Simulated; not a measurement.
Species: C2H2Cl3, net charge 0, doublet state. It need not be the lowest isomer of its formula. 
Coordinates optimised at B3LYP-D3(BJ)/def2-TZVP:
SMILES: ClC[C](Cl)Cl
```xyz
7

C     -1.1429    -0.4337    -0.3840
C      0.3169    -0.3841    -0.4301
Cl     1.2271    -1.2300     0.7428
Cl     1.0918     0.8958    -1.2554
Cl    -1.8466     0.7134     0.8840
H     -1.5772    -0.1179    -1.3272
H     -1.4943    -1.4211    -0.1023
```
Charge 0, spin multiplicity 2.

Computed values are from the program. Correlated levels leave the core frozen unless marked. Open shells are spin-unrestricted. Spin-orbit coupling is left out. No relativistic terms. CBS(X,Y): correlation extrapolated as X^-3; Hartree-Fock from the larger set. The bracket is a focal-point correction in the basis named.

### Question
What is the atomisation energy De at RI-MP2/CBS(cc-pV(T+d)Z,cc-pV(Q+d)Z)+[CCSD(T)-MP2]/cc-pV(T+d)Z?

### Answer
2274.4 kJ/mol.

### Question
What is the total energy at RI-MP2/CBS(cc-pV(T+d)Z,cc-pV(Q+d)Z)+[CCSD(T)-MP2]/cc-pV(T+d)Z?

### Answer
-1456.5680 Eh.

### Question
What is the T1 diagnostic at CCSD/cc-pV(T+d)Z?

### Answer
0.015.

### Question
What is the dipole moment at CCSD(T)/aug-cc-pV(D+d)Z?

### Answer
1.69 D.
